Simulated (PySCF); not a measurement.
Someone meant to run BLYP/aug-cc-pVDZ (PySCF) on F2Mg, charge -1, doublet, at a GFN2-xTB geometry (such geometries of metal compounds can be far from the true shape) (a state made from the parent by changing its charge; the spin is typed, not shown lowest) (in the intended run its highest filled SCF level lies above zero, so its values depend strongly on the basis, on diffuse functions most of all).

Input for PySCF:
```python
from pyscf import gto, scf, dft

mol = gto.Mole()
mol.atom = '''
Mg    0.00000000    0.00000000    0.00000000
F     0.00000000    0.00000000    3.39803365
F    -0.00000000   -0.00000000   -3.39803365
'''
mol.basis = 'aug-cc-pvdz'
mol.charge = -1
mol.spin = 1
mol.verbose = 4
mol.build()

mf = dft.UKS(mol)
mf.xc = 'blyp'
mf.kernel()
mf.analyze()
```

It wrote (shortened):

```
PySCF version 2.14.0

[INPUT] verbose = 4
[INPUT] num. atoms = 3
[INPUT] num. electrons = 31
[INPUT] charge = -1
[INPUT] spin (= nelec alpha-beta = 2S) = 1
[INPUT] symmetry False subgroup None
[INPUT] Mole.unit = angstrom
[INPUT] Symbol           X                Y                Z      unit          X                Y                Z       unit  Magmom
[...]
nuclear repulsion = 39.9448529890162
number of shells = 24
number of NR pGTOs = 120
number of NR cGTOs = 73
basis = aug-cc-pvdz
ecp = {}

******** <class 'pyscf.dft.uks.UKS'> ********
method = UKS
initial guess = minao
damping factor = 0
level_shift factor = 0
DIIS = <class 'pyscf.scf.diis.CDIIS'>
diis_start_cycle = 1
diis_space = 8
diis_damp = 0
SCF conv_tol = 1e-09
SCF conv_tol_grad = None
SCF max_cycles = 50
direct_scf = True
direct_scf_tol = 1e-13
number electrons alpha = 16  beta = 15
XC library pyscf.dft.libxc version 7.1.2
    S. Lehtola, C. Steigemann, M. J. T. Oliveira, and M. A. L. Marques,  SoftwareX 7, 1–5 (2018)
XC functionals = blyp
    A. D. Becke,  Phys. Rev. A 38, 3098 (1988)
    C. Lee, W. Yang, and R. G. Parr,  Phys. Rev. B 37, 785 (1988)
    B. Miehlich, A. Savin, H. Stoll, and H. Preuss,  Chem. Phys. Lett. 157, 200 (1989)
radial grids:
    Treutler-Ahlrichs [JCP 102, 346 (1995); DOI:10.1063/1.469408] (M4) radial grids

becke partition: Becke, JCP 88, 2547 (1988); DOI:10.1063/1.454033
pruning grids: <function nwchem_prune>
grids dens level: 3
symmetrized grids: False
atomic radii adjust function: <function treutler_atomic_radii_adjust>
small_rho_cutoff = 0
Set gradient conv threshold to 3.16228e-05
tot grids = 47104
init E= -399.491858260426

cycle= 1 E= -399.464575286986  delta_E= 0.0273  |g|= 0.83  |ddm|= 0.724
cycle= 2 E= -377.989622229436  delta_E= 21.5  |g|= 2.85  |ddm|= 5.77
cycle= 3 E= -399.488862264846  delta_E= -21.5  |g|= 0.801  |ddm|= 5.78
cycle= 4 E= -399.619560648137  delta_E= -0.131  |g|= 0.592  |ddm|= 0.205
cycle= 5 E= -399.794352318848  delta_E= -0.175  |g|= 0.0604  |ddm|= 0.652
cycle= 6 E= -399.795681332081  delta_E= -0.00133  |g|= 0.0568  |ddm|= 0.224
cycle= 7 E= -399.797622664153  delta_E= -0.00194  |g|= 0.0281  |ddm|= 0.141
cycle= 8 E= -399.798260367363  delta_E= -0.000638  |g|= 0.00402  |ddm|= 0.0417
cycle= 9 E= -399.798269369618  delta_E= -9e-06  |g|= 0.00211  |ddm|= 0.00421
cycle= 10 E= -399.798271114206  delta_E= -1.74e-06  |g|= 0.00114  |ddm|= 0.000896
cycle= 11 E= -399.798271952363  delta_E= -8.38e-07  |g|= 0.00032  |ddm|= 0.00125
[...]
converged SCF energy = -399.798272018551  <S^2> = 0.75277437  2S+1 = 2.0027724
Total Energy =                        -399.798272018551131
[...]
spin_pop of  0 Mg 4dxy     -0.00000
spin_pop of  0 Mg 4dyz     -0.00017
spin_pop of  0 Mg 4dz^2     0.00531
spin_pop of  0 Mg 4dxz     -0.00017
spin_pop of  0 Mg 4dx2-y2   -0.00000
spin_pop of  1 F 1s       -0.00000
spin_pop of  1 F 2s        0.00061
spin_pop of  1 F 3s        0.00003
spin_pop of  1 F 4s        0.00014
spin_pop of  1 F 2px       0.00149
spin_pop of  1 F 2py       0.00149
spin_pop of  1 F 2pz       0.23565
spin_pop of  1 F 3px      -0.00128
spin_pop of  1 F 3py      -0.00128
spin_pop of  1 F 3pz      -0.00091
spin_pop of  1 F 4px      -0.00014
spin_pop of  1 F 4py      -0.00014
spin_pop of  1 F 4pz      -0.00009
spin_pop of  1 F 3dxy     -0.00000
spin_pop of  1 F 3dyz      0.00000
spin_pop of  1 F 3dz^2     0.00002
spin_pop of  1 F 3dxz      0.00000
spin_pop of  1 F 3dx2-y2    0.00000
spin_pop of  1 F 4dxy     -0.00000
spin_pop of  1 F 4dyz     -0.00000
spin_pop of  1 F 4dz^2    -0.00000
spin_pop of  1 F 4dxz     -0.00000
spin_pop of  1 F 4dx2-y2    0.00000
spin_pop of  2 F 1s       -0.00000
spin_pop of  2 F 2s        0.00061
spin_pop of  2 F 3s        0.00003
spin_pop of  2 F 4s        0.00014
spin_pop of  2 F 2px       0.00149
spin_pop of  2 F 2py       0.00149
spin_pop of  2 F 2pz       0.23565
spin_pop of  2 F 3px      -0.00128
spin_pop of  2 F 3py      -0.00128
spin_pop of  2 F 3pz      -0.00091
spin_pop of  2 F 4px      -0.00014
spin_pop of  2 F 4py      -0.00014
spin_pop of  2 F 4pz      -0.00009
spin_pop of  2 F 3dxy     -0.00000
spin_pop of  2 F 3dyz      0.00000
spin_pop of  2 F 3dz^2     0.00002
spin_pop of  2 F 3dxz      0.00000
spin_pop of  2 F 3dx2-y2   -0.00000
spin_pop of  2 F 4dxy     -0.00000
spin_pop of  2 F 4dyz     -0.00000
spin_pop of  2 F 4dz^2    -0.00000
spin_pop of  2 F 4dxz     -0.00000
spin_pop of  2 F 4dx2-y2   -0.00000
 ** Mulliken Spin Density (per atom)  **
spin density of  0 Mg =      0.52880
spin density of  1 F =      0.23560
spin density of  2 F =      0.23560
 ** Mulliken pop alpha/beta on meta-lowdin orthogonal AOs **
 ** Mulliken pop       alpha | beta **
In total            16.00000 | 15.00000
 ** Mulliken atomic charges   ( Nelec_alpha | Nelec_beta ) **
charge of  0Mg =      0.49933  (     6.01473      5.48594 )
charge of  1F =     -0.74967  (     4.99263      4.75703 )
charge of  2F =     -0.74966  (     4.99263      4.75703 )

WARN: System has nonzero charge -1; the dipole moment is origin-dependent.
Location of origin: [0. 0. 0.]

Dipole moment(X, Y, Z, Debye): -0.00000,  0.00000, -0.00003
```

Find the mistake and give the fix.

Coordinates in bohr were typed where the program reads ångström. The run ends without an error, but with the wrong result: -399.79827 Eh against -399.94329 Eh for the correct input (91.0 kcal/mol). Signs: nuclear repulsion 39.94 Eh in place of 75.48 Eh. Mend: convert the coordinates to ångström or declare the unit.
```diff
 mol.atom = '''
-Mg    0.00000000    0.00000000    0.00000000
-F     0.00000000    0.00000000    3.39803365
-F    -0.00000000   -0.00000000   -3.39803365
+    Mg    0.000000    0.000000    0.000000
+    F     0.000000    0.000000    1.798162
+    F    -0.000000   -0.000000   -1.798162
 '''
```
